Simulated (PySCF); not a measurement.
Isomers of C5H4ClN, one GFN2-xTB conformer each. Single-point energies are computed at PBE0/pcSseg-1 (PySCF, gas phase, no added dispersion term), electronic only.

Question: Rank them by PBE0/pcSseg-1 energy, lowest first (kcal/mol).
A. `[N:1]#[C:2][C:3]#[C:4][CH2:5][CH2:6][Cl:7]` with C4–C5–C6–Cl7 180°
B. `ClC1=CC=NC=C1`

Answer: B (0.0), A (49.8).

As drawn, the lower has an aromatic ring, which the higher lacks; the higher has a C≡N group and a C≡C bond, which the lower lacks. GFN2-xTB itself gives, in the same order: 0.0, 59.0. Both levels put the same isomer lowest.

Which frontier levels, dipoles and rotational constants go with these structures?

| SMILES | HOMO (eV, PBE0/pcSseg-1) | LUMO (eV) | dipole (D) | A, B, C (MHz) |
| --- | --- | --- | --- | --- |
| Clc1ccncc1 | -7.73 | -1.10 | 0.66 | 6101, 1585, 1258 |
| N#CC#CCCCl | -8.67 | -1.58 | 3.03 | 20077, 594.9, 582.0 |

Timing: of two timed runs behind this (PBE0/pcSseg-1 NMR shielding; inputs of 11 atoms), the shorter took 12 s of wall time and the longer 17 s, on one thread of Arm Neoverse V1 (where recorded). Some hosts were shared, so the times are rough.
